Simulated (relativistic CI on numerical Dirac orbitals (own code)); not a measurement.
**Slater and spin-orbit integrals, Lr101+**

Calculated at this level of theory: Dirac-Coulomb-Breit CI, separate exchange-only KLI orbitals for each configuration, a model potential for QED, unscaled Slater integrals (own radial code, finite nucleus).

Slater integrals F^k, G^k are unscaled and averaged over j, outside the closed core (none); ζ comes from projecting the Hamiltonian with its Breit term on Σ l·s of the shell.

- 1s 2s: G^0(1s,2s) = 997290 cm⁻¹; <r>(1s) = 0.01133, <r^2>(1s) = 0.0001834, <r>(2s) = 0.04497, <r^2>(2s) = 0.002463 (bohr units).
- 1s 2p: G^1(1s,2p) = 1.0188e+06, ζ(2p) = 4.1495e+07 cm⁻¹; <r>(1s) = 0.01133, <r^2>(1s) = 0.0001834, <r>(2p) = 0.04249, <r^2>(2p) = 0.002253 (bohr units).
- 1s 3s: G^0(1s,3s) = 252070 cm⁻¹; <r>(1s) = 0.01132, <r^2>(1s) = 0.0001832, <r>(3s) = 0.1084, <r^2>(3s) = 0.0136 (bohr units).

Averages of the first 10 configurations, taken without configuration mixing, which lowers the lowest level and can move excited configurations by several eV; other configurations of the list can lie among them:

```csv
Configuration,Parity,States,Average energy above the lowest level (eV)
1s2,even,1,2
1s 2s,even,4,125612
1s 2p,odd,12,130841
1s 3s,even,4,151281
1s 3p,odd,12,152834
1s 3d,even,20,153926
1s 4s,even,4,159894
1s 4p,odd,12,160538
1s 4d,even,20,160995
1s 4f,odd,28,161147
```

Cost: a run of the calculation behind this took 1.5 s (wall time) on one thread (processor not recorded).
